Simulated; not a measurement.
Hydrogen abstraction

Start structure (CH$_{8}$NOSi, doublet), relaxed at PBE0-D4/def2-TZVP:

H1  (0.613, 2.095, -0.131)
Si2  (1.453, 0.980, 0.411)
N3  (1.573, -0.419, -0.569)
O4  (-1.364, -1.455, -0.807)
C5  (-2.074, -0.688, 0.059)
H6  (0.841, 0.597, 1.713)
H7  (2.819, 1.523, 0.629)
H8  (0.742, -0.968, -0.747)
H9  (2.187, -0.414, -1.367)
H10  (-2.114, 0.318, -0.404)
H11  (-1.564, -0.547, 1.023)
H12  (-3.111, -1.023, 0.191)
(Å)

The step: SiNH₅ ([NH2][SiH3]) + CH₃O ([CH3][O]) → SiNH₄ ([NH2][SiH2]) + CH₄O ([CH3][OH]); bonds formed: H1–O4; bonds broken: H1–Si2. Program: an electronic-structure code. Basis: def2-TZVPP and def2-QZVPP. Cores are frozen in the correlated methods; orbitals are unrestricted. Extrapolation: Hartree–Fock as exp(−7.88 √X), correlation as X^−2.97. Energies below are by CCSD(T) at an estimated basis limit (MP2 extrapolated from triple and quadruple zeta, plus CCSD(T) − MP2 in triple zeta).

(1) What are the electronic barrier and the energy of the step, from the start structure to the end structure? (An estimate is asked for; the value comes from the calculation.)

No T1 diagnostic of these runs exceeds 0.021. ⟨S²⟩ of the unrestricted Hartree–Fock references: 0.76 to 0.77 (a pure state has 0.75).

Answers

(1) Computed: Barrier 0.315 eV; step energy -0.828 eV (downhill); reverse barrier, their difference, 1.143 eV. Barrier and step energy count from the start structure, the reverse barrier from the end structure.

The saddle point: One imaginary mode of 332i cm⁻¹.
```
  pair  start (Å)  saddle (Å)  end (Å)
 H1–O4       4.12        1.57     0.96
H1–Si2       1.50        1.55     3.70
```

Zero-point energy (harmonic, PBE0-D4): ZPE is 2.401 eV at the start and 2.385 eV at the saddle, so the barrier goes from 0.315 to 0.299 eV.

Radical steps of this kind take place in plasma deposition and etching.

Labels in which every atom is bracketed show which atoms are joined, not bond orders.

For scale, one of the runs: CCSD(T)/def2-TZVPP, 247 basis functions, launched by `dft run in.yaml --threads 8 --pin off --events-out ev --progress --plain --max-ram 19148MiB`. Hardware: 8 CPU threads of an AMD EPYC 7B13, shared host. Wall time 3.5 min; peak host memory 14 GiB.
